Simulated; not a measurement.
Excited configurations of neutral berkelium: one electron is placed in a higher orbital outside [Rn] 5f9 7s1. The ground configuration is [Rn] 5f9 7s2. Method: Dirac Kohn-Sham, LDA (Slater exchange, Perdew-Wang correlation), spin-unpolarised, spherical densities, finite nucleus; open shells fill j = l - 1/2 first; Fermi nuclear charge, rms radius 5.82 fm (estimated from 0.836 A^(1/3) + 0.57 fm); computed with a radial shooting solver on a logarithmic mesh with Libxc functionals. Excitation = E - E(ground); binding = E(ion) - E, where the ion is the core of charge +1; n* = 1/sqrt(2 binding) in atomic units, and the quantum defect is n - n*.

| outer orbital | excitation (eV) | binding (eV) | n* | quantum defect | <r> (bohr) |
|---|---|---|---|---|---|
| 6d3/2 | 2.812 | 3.962 | 1.853 | 4.147 | 3.745 |
| 6f5/2 | 5.847 | 0.927 | 3.832 | 2.168 | 16.94 |
| 7p1/2 | 2.778 | 3.995 | 1.845 | 5.155 | 5.192 |
| 7d3/2 | 5.305 | 1.468 | 3.044 | 3.956 | 11.75 |
| 7f5/2 | 6.125 | 0.648 | 4.581 | 2.419 | 28.54 |

The Delta-SCF ionisation energy is 6.774 eV (NIST Atomic Spectra Database: 6.198 eV, measured). Self-interaction in the functional shifts the binding energies and quantum defects, so they are the method's values and not measured ones. Spin polarisation and multiplet splitting are left out, so open shells lie too high by an amount that depends on their filling.

Beside tabulated values, note that spin-unpolarised runs miss the spin-polarisation part of the exchange energy of open shells.

Run times: 7 timed runs behind this needed 0.2 to 0.23 s of wall time each (median 0.21 s), on one thread (processor not recorded).
